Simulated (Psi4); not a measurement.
C3H7NO, charge +1, doublet, geometry from GFN2-xTB (a state made from the parent by changing its charge; the spin is typed, not shown lowest); PBE0/STO-3G (Psi4 1.11).

Input for Psi4:
```
memory 2 GB

molecule mol {
1 2
  C     1.683295   -0.091135    0.471072
  N     0.309091   -0.146081    0.163500
  C    -0.426176   -1.342325    0.284662
  C    -0.349169    0.935426   -0.431018
  O    -1.525971    0.943166   -0.614831
  H     2.046337    0.937104    0.484659
  H     1.877198   -0.570563    1.437834
  H     2.287109   -0.661236   -0.252662
  H    -1.471655   -1.090544    0.518997
  H    -0.494173   -1.887650   -0.671723
  H     0.020066   -2.019024    1.012973
  H     0.331545    1.757355   -0.704228
}

set basis sto-3g
set reference uks

energy('pbe0')
print_variables()
```

Output, abridged:

```
   => Loading Basis Set <=

    Name: STO-3G
    Role: ORBITAL
    Keyword: BASIS

         ---------------------------------------------------------
                                   SCF
               by Justin Turney, Rob Parrish, Andy Simmonett
                          and Daniel G. A. Smith
                              UKS Reference
         ---------------------------------------------------------

  ==> Geometry <==

    Molecular point group: c1
    Full point group: C1

    Geometry (in Angstrom), charge = 1, multiplicity = 2:

       Center              X                  Y                   Z               Mass
    ------------   -----------------  -----------------  -----------------  -----------------
         C            1.745602807132    -0.139068197509     0.495820378027    12.000000000000
         N            0.371398807132    -0.194014197509     0.188248378027    14.003074004430
         C           -0.363868192868    -1.390258197509     0.309410378027    12.000000000000
         C           -0.286861192868     0.887492802491    -0.406269621973    12.000000000000
         O           -1.463663192868     0.895232802491    -0.590082621973    15.994914619570
         H            2.108644807132     0.889170802491     0.509407378027     1.007825032230
         H            1.939505807132    -0.618496197509     1.462582378027     1.007825032230
         H            2.349416807132    -0.709169197509    -0.227913621973     1.007825032230
         H           -1.409347192868    -1.138477197509     0.543745378027     1.007825032230
         H           -0.431865192868    -1.935583197509    -0.646974621973     1.007825032230
         H            0.082373807132    -2.066957197509     1.037721378027     1.007825032230
         H            0.393852807132     1.709421802491    -0.679479621973     1.007825032230

  Running in c1 symmetry.

  Rotational constants: A =      0.30764  B =      0.14402  C =      0.10188 [cm^-1]
  Rotational constants: A =   9222.82466  B =   4317.56123  C =   3054.22516 [MHz]
  Nuclear repulsion =  183.659470213898146

  Charge       = 1
  Multiplicity = 2
  Electrons    = 39
  Nalpha       = 20
  Nbeta        = 19

  ==> Algorithm <==

  SCF Algorithm Type is DF.
  DIIS enabled.
  MOM disabled.
  Fractional occupation disabled.
  Guess Type is SAD.
  Energy threshold   = 1.00e-06
  Density threshold  = 1.00e-06
  Integral threshold = 1.00e-12

  ==> Primary Basis <==

  Basis Set: STO-3G
    Blend: STO-3G
[...]
      Ntotal   =   39.0000290405 ; deviation = 2.904e-05

   @Spin Contamination Metric:   3.452290959E-02
   @S^2 Expected:                7.500000000E-01
   @S^2 Observed:                7.845229096E-01
   @S   Expected:                5.000000000E-01
   @S   Observed:                5.000000000E-01

    Orbital Energies [Eh]
    ---------------------

    Alpha Occupied:

[...]
    Alpha Virtual:

[...]
    Beta Occupied:

[...]
      19A     -0.463808

    Beta Virtual:

[...]
      32A      0.426151

    Final Occupation by Irrep:
              A
    DOCC [    19 ]
    SOCC [     1 ]
    NA   [    20 ]
    NB   [    19 ]

  @DF-UKS Final Energy:  -244.78403159191146

   => Energetics <=

    Nuclear Repulsion Energy =            183.6594702138981461
    One-Electron Energy =                -685.5455468263504599
    Two-Electron Energy =                 282.6546968492029350
    DFT Exchange-Correlation Energy =     -25.5526518286620927
    Empirical Dispersion Energy =           0.0000000000000000
    VV10 Nonlocal Energy =                  0.0000000000000000
    Total Energy =                       -244.7840315919114573

  UHF NO Occupations:
  HONO-2 :   18  A 1.9995597
  HONO-1 :   19  A 1.9838659
  HONO-0 :   20  A 1.0000000
  LUNO+0 :   21  A 0.0161341
  LUNO+1 :   22  A 0.0004403
  LUNO+2 :   23  A 0.0002400
  LUNO+3 :   24  A 0.0001681

Computation Completed

Properties will be evaluated at   0.000000,   0.000000,   0.000000 [a0]

Properties computed using the SCF density matrix

 Multipole Moments:

 ------------------------------------------------------------------------------------
     Multipole            Electronic (a.u.)      Nuclear  (a.u.)        Total (a.u.)
 ------------------------------------------------------------------------------------

 L = 1.  Multiply by 2.5417464519 to convert [e a0] to [Debye]
 Dipole X            :         -3.6385294            4.7097801            1.0712506
 Dipole Y            :          3.1317291           -3.6232265           -0.4914975
 Dipole Z            :         -1.6513796            1.8707025            0.2193229
 Magnitude           :                                                    1.1988537

 ------------------------------------------------------------------------------------

  Variable Map:
  ----------------------------------------------------------------------------
[...]
  Array Variable Map:
  ----------------------------------------------------------------------------
[...]
[...]
```
